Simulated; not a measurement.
Reactions of `[CH3][Zn][O]C=N`.

Program: an electronic-structure code. Geometries: PBE0-D4/def2-TZVP. ΔE: electronic, gas phase. CCSD(T)/CBS is the MP2 limit (def2-TZVPP, def2-QZVPP) plus CCSD(T) − MP2 in def2-TZVPP, frozen cores. This one scheme is used for every species. DFT in def2-TZVPP. For Br outer-core shells are correlated without core-valence functions, which leaves a few kJ/mol of doubt a bond. Scalar relativity is left out up to krypton. Each species was taken in one conformer, which may not be the lowest.

| reaction | PBE-D4 (kJ/mol) | PBE0-D4 (kJ/mol) | B2PLYP (kJ/mol) | r2SCAN-D4 (kJ/mol) | CCSD(T)/CBS(def2) (kJ/mol) |
| --- | --- | --- | --- | --- | --- |
| `[CH3][Zn][O]C=N` + H–F → `[CH3][Zn][F]` + `N=CO` | -44 | -41 | -44 | -45 | -38 |
| `[CH3][Zn][O]C=N` + `CCC(C)F` → `C[CH2][Zn][CH3]` + `CC(F)OC=N` | 95 | 98 | 104 | 102 | 107 |
| `[CH3][Zn][O]C=N` + CH₃OH → `C[O][Zn][CH3]` + `N=CO` | 5 | 8 | 7 | 7 | 10 |
| `[CH3][Zn][O]C=N` + `[SiH3]S` → `[CH3][Zn][S][SiH3]` + `N=CO` | -64 | -70 | -57 | -63 | -63 |
| `[CH3][Zn][O]C=N` + HBr → `[CH3][Zn][Br]` + `N=CO` | -109 | -120 | -112 | -113 | -115 |

Largest T1 diagnostic: 0.016, for `[CH3][Zn][O]C=N`.

Wall-clock times of runs on species here (2 to 14 atoms): PBE-D4/def2-TZVPP single point (13 runs), 0.2 to 6 s each on 2 to 4 threads; CCSD(T)/def2-QZVPP single point (4 runs), 0.75 s to 9.2 min each on 2 threads. They ran on various AMD EPYC, Arm Neoverse and Intel Xeon processors (where recorded). Some hosts were shared, and the program was a development build.
